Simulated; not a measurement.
The numbers below are computed, except where a source is named.
All-electron atom: Pa57+ in [Ar] 3d10 4s2 4p4 (the NIST ground configuration).

Level of theory: scalar-relativistic Kohn-Sham, r2SCAN, spin-polarised, spherical densities, finite nucleus; open shells are filled with parallel spins first (spin-orbit coupling, left out, can overturn this in heavy ions); meta-GGA in the generalised Kohn-Sham scheme; Fermi nuclear charge, rms radius 5.6995 fm (a radial shooting solver on a logarithmic mesh with Libxc functionals).

Energy parts (hartree):
total: -24591.9497
kinetic: 29173.3927
electron-nucleus: -57699.8518
Hartree: 4266.7601
exchange-correlation: -332.2507

Orbitals (lengths in bohr, moments of r in powers of bohr):
\begin{tabular}{lrrr}
orbital & occ. & eigenvalue (hartree) & <r^2> \\ \hline
1s up & 1 & -4274.087 & 0.0002701 \\
1s down & 1 & -4273.919 & 0.0002701 \\
2s up & 1 & -894.2265 & 0.004028 \\
2s down & 1 & -894.1864 & 0.004027 \\
2p up & 3 & -765.9849 & 0.003576 \\
2p down & 3 & -765.8827 & 0.003577 \\
3s up & 1 & -309.5983 & 0.02504 \\
3s down & 1 & -309.5103 & 0.02503 \\
3p up & 3 & -273.3828 & 0.02643 \\
3p down & 3 & -273.2726 & 0.02642 \\
3d up & 5 & -242.5409 & 0.02172 \\
3d down & 5 & -242.4249 & 0.02171 \\
4s up & 1 & -149.2948 & 0.09755 \\
4s down & 1 & -148.7043 & 0.09758 \\
4p up & 3 & -135.7386 & 0.1064 \\
4p down & 1 & -135.1571 & 0.1065 \\
\end{tabular}

The highest occupied level is 4p down at -3677.8 eV. The electron density at the nucleus is 6.303e+06 e/bohr^3 (large components only). The spin density at the nucleus is -11.5 e/bohr^3 (1s -136.7, 2s 65.3, 3s 94.7, 4s -34.8). For comparison, the ionisation energy in NIST's Atomic Spectra Database is 3637 eV (theoretical). In exact Kohn-Sham theory the highest level is minus the ionisation energy, but local and semilocal functionals leave it too shallow, through self-interaction and a potential that decays too fast; potentials with the right tail come closer. The density falls to 0.001 e/bohr^3 at r = 0.79 bohr. Summed over all electrons, <r^2> = 1.077 bohr^2, which gives a Langevin (diamagnetic) susceptibility term of -0.853 x 10^-6 cm^3/mol.

Time and hardware: the calculation behind this needed 0.29 s (wall time) on one thread (processor not recorded).
